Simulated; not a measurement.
Task: Spin polarisation of the 5f8 shell in the curium ion Cm2+. Start: [Rn] 5f(up 4, down 4); electrons of 5f are moved from spin down to spin up, other shells keep equal spins. All-electron calculation, scalar-relativistic Kohn-Sham, r2SCAN, spin-polarised, spherical densities, finite nucleus; meta-GGA in the generalised Kohn-Sham scheme; Fermi nuclear charge, rms radius of each element as measured or else 0.836 A^(1/3) + 0.57 fm. Program: a radial shooting solver on a logarithmic mesh with Libxc functionals. Estimate the energy gained and the exchange splitting at a moment of 6 Bohr magnetons.

Result: At moment 6 the spin-polarisation energy is -6.672 eV and the 5f exchange splitting 4.476 eV, that is 0.746 eV per Bohr magneton; E = -I m^2/4 would give I = 0.741 eV.

Cost: of two timed runs behind this, the shorter took 0.37 s of wall time and the longer 0.4 s, on one thread (processor not recorded).
